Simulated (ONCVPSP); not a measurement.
**Pseudopotentials across the periodic table**

Generated with ld1.x 7.5 (TM, RRKJ, ultrasoft, PAW), atompaw 4.2 or ONCVPSP 4.0.1. The cutoff is in Ry: for ld1.x and atompaw files where the sum of valence levels is converged to 10 mRy in a Bessel basis, for ONCV files where the hardest occupied wave has 1 mHa per electron of residual kinetic energy. The error is the largest all-electron minus pseudo excitation energy over each file’s own test configurations (ionisations up to +4, promotions, holes and added fractions of an electron), all of which were solved. The labels leave out finer settings (local radius, basis sizes, second energies), which also bear on the numbers. Spin-polarised tests are not counted. The rows are a selection from randomly drawn settings: files with unsolved tests, undetermined cutoffs or missed reference levels are left out.

A true bound ghost makes a file unfit for plane-wave use even where its test errors are small: the radial tests pick states by their node count and pass the ghost by.

| element | potential | cutoff (Ry) | largest error (meV) | bound ghosts |
| --- | --- | --- | --- | --- |
| Mn | ONCV, LDA (Perdew-Wang 92), scalar-relativistic, rc 1.70/0.90/1.70 (spd), local smoothed, core correction yes, reference 3s2 3p6 3d5 4s2, qcut 6.6/8/10.9, projectors 2/1/1 | 80 | +3.2 | none |
| Zr | ONCV, LDA (Perdew-Zunger), scalar-relativistic, rc 2.05/2.20/2.80 (spd), local smoothed, core correction yes, reference 4s2 4p6 4d2, qcut 6.4/5/6.6, projectors 3/2/1 | 26 | +15 | none |
| Nb | ONCV, PBEsol, non-relativistic, rc 2.00/1.45/2.30 (spd), local smoothed, core correction no, reference 4s2 4p6 4d3 5s2, qcut 7.5/6.4/5.7, projectors 2/2/2 | 38 | +6.1 | none |
| Ce | ONCV, PBE, fully relativistic, rc 1.80/2.60/2.25/1.45 (spdf), local smoothed, core correction yes, reference 4f1 5s2 5p6, qcut 3.2/5.5/5.1/13.7, projectors 2/3/2/2 | 138 | -60 | none |
| Os | ONCV, PBE, scalar-relativistic, rc 1.90/1.25/1.80 (spd), local smoothed, core correction no, reference 5s2 5p6 5d6 6s2, qcut 7.9/5.7/6.3, projectors 2/3/2 | 136 | -12 | none |
| Os | ONCV, LDA (Perdew-Wang 92), fully relativistic, rc 1.55/1.60/2.15/0.70 (spdf), local smoothed, core correction yes, reference 4f14 5s2 5p6 5d6 6s2, qcut 7.2/8.3/7.9/28.3, projectors 2/2/2/2 | 614 | -16 | s |
| Os | ONCV, LDA (Perdew-Zunger), scalar-relativistic, rc 1.65/2.30/1.65 (spd), local d, core correction no, reference 5s2 5p6 5d6 6s1.75 6p0.25, qcut 5.7/5.5/5.6, projectors 2/2/0 | 96 | -329 | none |
| Bi | ONCV, PBE, scalar-relativistic, rc 1.75/2.15/1.35 (spd), local d, core correction no, reference 5d10 6s2 6p3, qcut 2.9/4.2/6.6, projectors 2/3/0 | 75 | -163 | p |

Fill in the row for Po: ONCV, revPBE, scalar-relativistic, rc 1.15/1.40/1.65 (spd), local smoothed, core correction no, reference 5s2 5p6 5d10 6s1 6p5, qcut 9.4/12.1/10.6, projectors 2/2/2.

cutoff 91 Ry, largest error -24 meV, bound ghosts: s.

Timing: 9 timed runs behind this took 3.3 to 8.9 s of wall time each (median 3.9 s), on one thread (processor not recorded).
